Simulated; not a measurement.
Species: SiN, charge 0, doublet. SiN (SMILES N#[Si], doublet).
B3LYP-D3(BJ)/def2-TZVP minimum from the program:
```xyz
2

Si     0.0000     0.0000    -0.5225
N      0.0000     0.0000     1.0450
```
Charge 0, spin multiplicity 2.

Total energies in cc-pV(T+d)Z, 9 correlated electrons, 6 frozen orbitals. Radicals and triplets start from unrestricted determinants; spin-orbit coupling is neglected. Cores are frozen in correlated methods. No relativity. The UHF reference of NSi (N#[Si], doublet) is spin-contaminated (<S^2> up to 0.45 over the pure value in the sets run). It is not the lowest UHF solution: another minimum lies at -343.30797 Eh, but gives a higher CCSD energy (-343.5774 Eh). All rows use the determinant of the HF row.

| method | program | energy (Eh) | minus CCSDT(Q) (mEh) |
|---|---|---|---|
| HF | unnamed code | -343.30433 | 304.46 |
| MP2 | unnamed code | -343.55049 | 58.30 |
| CCSD | unnamed code | -343.58563 | 23.15 |
| CCSD(T) | unnamed code | -343.60319 | 5.60 |
| CCSDT(Q) | unnamed code | -343.60879 | 0.00 |

Rough core times of the program's runs on a shared machine: CCSD(T) 90 s, CCSDT(Q) 5 min.
